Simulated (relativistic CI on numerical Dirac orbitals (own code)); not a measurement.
Electric-dipole lines of Es⁵⁷⁺

Method of calculation: Dirac-Coulomb-Breit CI, KLI orbitals optimised for each configuration, a model potential for QED, unscaled Slater integrals (own radial code, finite nucleus).

CI space (outside the closed core [Ar] 3d10): 4s²4p⁶4d⁶, 4s²4p⁶4d⁵4f, 4s²4p⁵4d⁷, 4s²4p⁴4d⁸, 4s4p⁶4d⁷, 4s4p⁶4d⁶4f, 4p⁶4d⁸, 4s²4p⁶4d⁵5s, 4s4p⁵4d⁸, 4s²4p⁶4d⁵5d, 4s²4p⁴4d⁷5s, 4s²4p⁶4d⁴5s², 4s²4p⁶4d⁵6s, 4s4p⁶4d⁶5s, 4p⁶4d⁷5s, 4s4p⁶4d⁵5s². Levels of other configurations are missing.

```tsv
λ vac (Å)	Lower	Upper	A (s⁻¹)	E lower (eV)	E upper (eV)
27.706	4s²4p⁶4d⁶ ³F4 [1]	4s²4p⁶4d⁵4f ³D°3 [166]	4.64e+12	0.000	447.497
27.781	4s²4p⁶4d⁶ ³P2 [2]	4s²4p⁶4d⁵4f ³P°1 [173]	7.93e+12	4.454	450.751
27.843	4s²4p⁶4d⁶ ³F4 [1]	4s²4p⁶4d⁵4f ³F°4 [161]	3.18e+12	0.000	445.292
27.903	4s²4p⁶4d⁶ ³F4 [1]	4s²4p⁶4d⁵4f ³F°4 [159]	5.61e+12	0.000	444.337
27.904	4s²4p⁶4d⁶ ³P0 [3]	4s²4p⁶4d⁵4f ³D°1 [184]	7.24e+12	15.996	460.313
27.930	4s²4p⁶4d⁶ ³F4 [1]	4s²4p⁶4d⁵4f ³D°3 [157]	3.51e+12	0.000	443.910
27.939	4s²4p⁶4d⁶ ³P2 [2]	4s²4p⁶4d⁵4f ³D°2 [167]	5.24e+12	4.454	448.219
27.985	4s²4p⁶4d⁶ ³P2 [2]	4s²4p⁶4d⁵4f ³D°3 [166]	4.21e+12	4.454	447.497
28.123	4s²4p⁶4d⁶ ³F4 [1]	4s²4p⁶4d⁵4f ³F°4 [151]	7.12e+11	0.000	440.859
28.158	4s²4p⁶4d⁶ ³F4 [1]	4s²4p⁶4d⁵4f ³G°5 [148]	4.49e+12	0.000	440.317
28.188	4s²4p⁶4d⁶ ³P2 [2]	4s²4p⁶4d⁵4f ³P°2 [158]	1.89e+12	4.454	444.304
28.213	4s²4p⁶4d⁶ ³P2 [2]	4s²4p⁶4d⁵4f ³D°3 [157]	2.84e+12	4.454	443.910
28.219	4s²4p⁶4d⁶ ³F4 [1]	4s²4p⁵4d⁷ ⁵D°3 [146]	1.02e+12	0.000	439.363
28.347	4s²4p⁶4d⁶ ³F4 [1]	4s²4p⁵4d⁷ ³G°5 [144]	1.44e+12	0.000	437.379
28.526	4s²4p⁶4d⁶ ³F4 [1]	4s²4p⁶4d⁵4f ³G°5 [139]	1.87e+12	0.000	434.629
33.586	4s²4p⁶4d⁶ ³H6 [8]	4s²4p⁵4d⁷ ³G°5 [177]	6.96e+11	84.807	453.960
34.095	4s²4p⁶4d⁶ ³H6 [8]	4s²4p⁵4d⁷ ³H°6 [168]	7.24e+11	84.807	448.446
34.254	4s²4p⁶4d⁶ ⁵D4 [5]	4s²4p⁶4d⁵4f ³F°4 [151]	6.48e+11	78.908	440.859
34.939	4s²4p⁶4d⁶ ³F4 [1]	4s²4p⁵4d⁷ ³G°5 [49]	5.69e+11	0.000	354.862
35.024	4s²4p⁶4d⁶ ³G5 [7]	4s²4p⁶4d⁵4f ³H°6 [145]	6.29e+11	84.312	438.311
```

Terms are leading LS components. Brackets give the number of a level in order of energy, since labels repeat. The list gives strong lines, with weight on those to low levels, without lines whose two gauges differ by over a factor of 2.5, among the lowest 200 of 2774 levels, so that lines to higher ones, which can be the strongest, are missing. Levels whose partners in the same complex of configurations lie outside the list can be far off, and so can their lines. Rates are taken at the computed energies, electric ones in the length gauge.

At this charge energies of transitions that change n are usually good to better than 1 %, and those within a shell (Δn = 0) to a few per cent.

LS names give the leading component of a level, which can be under half, so a name can repeat, a term be missing and a line seem to break the LS rules.

The calculation behind this needed 2.8 s of wall time on one thread (processor not recorded).
